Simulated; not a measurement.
Reactions of `CCCBS`.

Program: an electronic-structure code. Geometries: PBE0-D4/def2-TZVP. ΔE: electronic, gas phase. CBS: MP2 limit from def2 TZ/QZ plus the TZ coupled-cluster correction, frozen cores. This one scheme is used for every species. Functionals use def2-TZVPP. B3LYP here is the variant with VWN-RPA as its local correlation; programs differ in this. For Ge outer-core shells are correlated without core-valence functions, which leaves a few kJ/mol of doubt a bond. Scalar relativity is left out up to krypton. One conformer a species, not always the lowest.

```csv
reaction,B3LYP-D4 (eV),PBE-D4 (eV),PBE0-D4 (eV),MP2/CBS(def2) (eV)
`CCCBS` + H–F → `FCCBS` + CH₄,0.18,0.24,0.28,0.46
`CCCBS` + H₂ → `CCBS` + CH₄,-0.72,-0.67,-0.69,-0.63
`CCCBS` + H₂ → `CBS` + `CC`,-0.75,-0.69,-0.72,-0.64
`CCCBS` + `OCF` → `CCCOCF` + `BS`,0.70,0.77,0.78,0.83
`CCCBS` + `CCOBCl` → `SBBCl` + `CCCOCC`,2.38,2.33,2.36,2.52
`CCCBS` + `C[BH][AlH2]` → `CBS` + `CCC[BH][AlH2]`,-0.05,-0.06,-0.06,-0.04
`CCCBS` + `C=CS` → `C=CSCC` + `CBS`,-0.17,-0.19,-0.16,-0.19
`CCCBS` → `CSB(C)C`,-0.50,-0.52,-0.50,-0.50
`CCCBS` → `CCBSC`,0.08,0.06,0.09,0.10
`CCCBS` + `[AlH2][GeH3]` → `CCC[BH][AlH2]` + `[SH][GeH3]`,1.18,1.23,1.20,1.23
```

Q: Give the CCSD(T)/CBS values in the same order. (Estimate.)

A: Computed: 0.35, -0.68, -0.69, 0.75, 2.40, -0.05, -0.15, -0.47, 0.11, 1.20 eV.

Largest T1 diagnostic: 0.015, for `BS`.

Wall times of runs on species here (2 to 18 atoms): PBE-D4/def2-TZVPP single point (22 runs), 0.1 to 12 s each on 2 to 4 threads, plus one NVIDIA H100 GPU for 3 of the runs; PBE0-D4/def2-TZVP vibrational analysis (16 runs), 0.15 s to 5.2 min each on 2 to 4 threads. They ran on various AMD EPYC, Arm Neoverse and Intel Xeon processors (where recorded). Some hosts and some GPUs were shared, so the times are rough. The program was a development build.
